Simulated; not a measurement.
Reactions of BClF$_{2}$H$_{2}$OSi, SMILES `OB[Si](F)(F)Cl`.

Computed with an electronic-structure code on PBE0-D4/def2-TZVP structures; ΔE is electronic, products minus reactants. CBS: MP2 limit from def2 TZ/QZ plus the TZ coupled-cluster correction, frozen cores. This one scheme is used for every species. Functionals use def2-TZVPP. Open shells (•) are unrestricted, without spin–orbit coupling. def2 core potentials past Kr. For Br, Ge, I outer-core shells are correlated without core-valence functions, which leaves a few kJ/mol of doubt a bond. Scalar relativity is left out up to krypton. Each species was taken in one conformer, which may not be the lowest.

```json
{"reaction": "`OB[Si](F)(F)Cl` + `[AlH2][SiH3]` → `OB[SiH2][AlH2]` + `F[SiH](F)Cl`", "CCSD(T)/CBS(def2) (kJ/mol)": "-8"}
{"reaction": "`OB[Si](F)(F)Cl` + `C#CCO` → `C#C[Si](F)(F)Cl` + `OBCO`", "CCSD(T)/CBS(def2) (kJ/mol)": "-88"}
{"reaction": "`OB[Si](F)(F)Cl` + `[SH][GeH2][Cl]` → `F[Si](F)(Cl)[S][GeH2][Cl]` + `BO`", "CCSD(T)/CBS(def2) (kJ/mol)": "?"}
{"reaction": "`OB[Si](F)(F)Cl` + `O[SiH2]F` → `OB[SiH](O)F` + `F[SiH](F)Cl`", "CCSD(T)/CBS(def2) (kJ/mol)": "8"}
{"reaction": "`OB[Si](F)(F)Cl` + `CC(C)[SiH2]Cl` → `F[Si](F)(Cl)[SiH2]Cl` + `CC(C)BO`", "CCSD(T)/CBS(def2) (kJ/mol)": "?"}
{"reaction": "`OB[Si](F)(F)Cl` + `BrCI` → `F[Si](F)(Cl)I` + `OBCBr`", "CCSD(T)/CBS(def2) (kJ/mol)": "-162"}
{"reaction": "`OB[Si](F)(F)Cl` + `[BH2][AlH2]` → `[BH2][AlH][BH]O` + `F[SiH](F)Cl`", "CCSD(T)/CBS(def2) (kJ/mol)": "13"}
{"reaction": "`OB[Si](F)(F)Cl` + `O[SiH3]` → `BO` + `F[Si](F)(Cl)O[SiH3]`", "CCSD(T)/CBS(def2) (kJ/mol)": "-155"}
{"reaction": "`OB[Si](F)(F)Cl` + SiH₄ → `OB[Si](F)([SiH3])Cl` + H–F", "CCSD(T)/CBS(def2) (kJ/mol)": "155"}
{"reaction": "`OB[Si](F)(F)Cl` → `[BH]O`• + `F[Si](F)Cl`•", "CCSD(T)/CBS(def2) (kJ/mol)": "?"}
```

(1) Fill in the missing values. (Best estimate.)

Largest T1 diagnostic: 0.016, for `[BH]O`•.

Results:

(1) The calculation gave: `OB[Si](F)(F)Cl` + `[SH][GeH2][Cl]` → `F[Si](F)(Cl)[S][GeH2][Cl]` + `BO`: -82.9 kJ/mol; `OB[Si](F)(F)Cl` + `CC(C)[SiH2]Cl` → `F[Si](F)(Cl)[SiH2]Cl` + `CC(C)BO`: -5.4 kJ/mol; `OB[Si](F)(F)Cl` → `[BH]O`• + `F[Si](F)Cl`•: +392.4 kJ/mol.

Wall-clock times of runs on species here (2 to 14 atoms): PBE0-D4/def2-TZVPP single point (27 runs), 0.15 to 5.5 s each on 2 to 4 threads, plus one NVIDIA H100 GPU for one of the runs; PBE0-D4/def2-TZVP relaxation (27 runs), 0.76 to 77 s each on 2 to 4 threads, plus one NVIDIA H100 GPU for one of the runs; CCSD(T)/def2-TZVPP single point (27 runs), 0.25 s to 8.4 min each on 2 to 4 threads, plus one NVIDIA H100 GPU for 2 of the runs; PBE0-D4/def2-TZVP vibrational analysis (25 runs), 1.2 s to 3.6 min each on 2 to 4 threads. They ran on various AMD EPYC, Arm Neoverse and Intel Xeon processors (where recorded). Some hosts and some GPUs were shared, so the times are rough. The program was a development build.
